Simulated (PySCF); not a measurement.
## [Ni(OH)2] (charge 0, multiplicity 3)

Level of theory: PySCF with TPSSh-D3(BJ)/def2-TZVP // r2SCAN-D4/def2-SVP.

```json
{
 "highest_occupied_spin_orbital": "-6.99 eV",
 "dipole_moment": "1.15 D",
 "mean_distance_from_the_central_atom_to_its_bonded_neighbours": "1.718 Å",
 "coordination_number": "2",
 "charge on the central atom (Mulliken)": "0.66 e",
 "charge on the central atom (meta-Löwdin)": "1.01 e",
 "spin population on the central atom (Mulliken)": "1.48",
 "total_energy": "-1660.0892 Ha",
 "cost": "about 4 core-minutes (a rough figure)"
}
```

Bonds (Å): Ni1–O2 1.718, Ni1–O4 1.718, O2–H3 0.962, O4–H5 0.962. Angles (°): O2–Ni1–O4 170.2, Ni1–O2–H3 133.2, Ni1–O4–H5 133.1.
Charge 0, spin multiplicity 3.
